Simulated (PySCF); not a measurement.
Here is a job for PySCF.
```python
from pyscf import gto, scf, mcscf
import numpy

mol = gto.Mole()
mol.atom = '''
    C     2.01391861    0.27322395    1.37947186
    N     1.32198820   -0.02104132    0.13072720
    C     2.23541523   -0.34085814   -0.95926878
    B    -0.00000000   -0.00000000   -0.00000000
    N    -1.32198820    0.02104132   -0.13072720
    C    -2.07593624    1.20826268   -0.51386003
    C    -2.17339760   -1.14062850    0.09365695
    H     2.68114583    1.12381925    1.23515062
    H     1.30413558    0.50681425    2.16875317
    H     2.61004296   -0.58981271    1.67836422
    H     1.68691836   -0.55442113   -1.87297738
    H     2.90542375    0.50202622   -1.13295729
    H     2.83432089   -1.21160574   -0.68974370
    H    -2.84825769    0.92941340   -1.80120133
    H    -1.41131229    2.05343961   -0.67283278
    H    -2.78918713    1.45708778    0.27283712
    H    -1.57974164   -2.00583274    0.37705699
    H    -2.72627959   -1.36930129   -0.81824404
    H    -2.88787230   -0.92129812    0.88798260
'''
mol.basis = 'sto-3g'
mol.charge = 1
mol.verbose = 3
mol.build()

mf = scf.RHF(mol)
mf.kernel()
mc = mcscf.CASSCF(mf, 2, 2)
mc.fix_spin_(ss=0.0)
mc = mc.state_average_([0.5, 0.5])
mc.kernel()
```

Q: What does this run give for the SCF-reference HOMO energy, nuclear repulsion energy, SCF-reference Mulliken (on the basis functions themselves) charges in atom order, SCF-reference HOMO-LUMO gap, number of basis functions?

A: 
The SCF-reference HOMO energy is -14.44 eV. The nuclear repulsion energy is 296.2843 Eh and the SCF-reference Mulliken (on the basis functions themselves) charges in atom order is C1 -0.08, N2 -0.33, C3 -0.08, B4 0.67, N5 -0.34, C6 -0.02, C7 -0.08, H8 0.11, H9 0.10, H10 0.11, H11 0.10, H12 0.11, H13 0.11, H14 0.08, H15 0.09, H16 0.10, H17 0.10, H18 0.11, H19 0.11. The SCF-reference HOMO-LUMO gap is 16.35 eV and the number of basis functions comes out as 47.
